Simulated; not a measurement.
A correction line for MP2/def2-TZVPP: vertical ionisation energy

The vertical ionisation energy (cation less neutral) in eV of 8 molecular compounds of Si: x at MP2/def2-TZVPP, y at CCSD(T)/def2-TZVPP. Shapes, held fixed at every level: PBE0-D4/def2-TZVP. Flexible molecules stand in one conformer, not always the lowest. Programs: an electronic-structure code.

| molecule | x (eV) | y (eV) |
| --- | --- | --- |
| C2H8OSeSi (SMILES CO[SiH](C)[SeH]) | 9.25 | 9.20 |
| SiH2(SiH3)Cl | 10.50 | 10.42 |
| SiH(NH2)(OH)2 | 10.53 | 10.35 |
| Si2NH6ClO (SMILES N[SiH](Cl)O[SiH3]) | 10.66 | 10.42 |
| C5H14Si (SMILES CC(C)(C)C[SiH3]) | 10.71 | 10.53 |
| C2H3Cl2FO2Si (SMILES CC(=O)O[Si](F)(Cl)Cl) | 11.53 | ? |
| SiH3(CH3) (methylsilane) | 11.83 | 11.74 |
| SiHClF2 (SMILES F[SiH](F)Cl) | 12.93 | 12.76 |

Task: Fit y = c + s·x to the known rows and predict y for C2H3Cl2FO2Si.

Result: 
1. Means of the 7 rows: x = 10.9157, y = 10.774.
2. Σ(Δx)² = 8.0972, Σ(Δx·Δy) = 7.9568, so the slope is 7.9568/8.0972 = 0.98266.
3. Intercept: 10.774 − (0.98266) × 10.9157 = 0.048. The largest residual of the fit is 0.10.
4. C2H3Cl2FO2Si: 0.048 + 0.98266 × 11.53 = 11.38 eV.

CCSD(T)/def2-TZVPP gives 11.07 eV, so the prediction is off by +0.31 eV, more than the largest residual. Uncorrected, MP2/def2-TZVPP misses C2H3Cl2FO2Si by +0.46 eV, and the other rows by 0.14 on average. The line removes about 30 % of this miss. Left out in turn, the other rows are missed by 0.07 eV on average, so the withheld one doesn't follow the line. Cations run unrestricted. Relativity is left out for Se. Outer-core shells of Se are correlated, in sets that cover them unevenly.

Cost: 8 timed runs behind this (CCSD(T)/def2-TZVPP single point; inputs of 5 to 20 atoms) needed 2 to 23 s of wall time each (median 11 s), on 2 to 4 threads of AMD EPYC 7R13 or Arm Neoverse V2 (where recorded), plus one NVIDIA H100 GPU for 5 of the runs. Some hosts and some GPUs were shared, so the times are rough. The program was a development build.
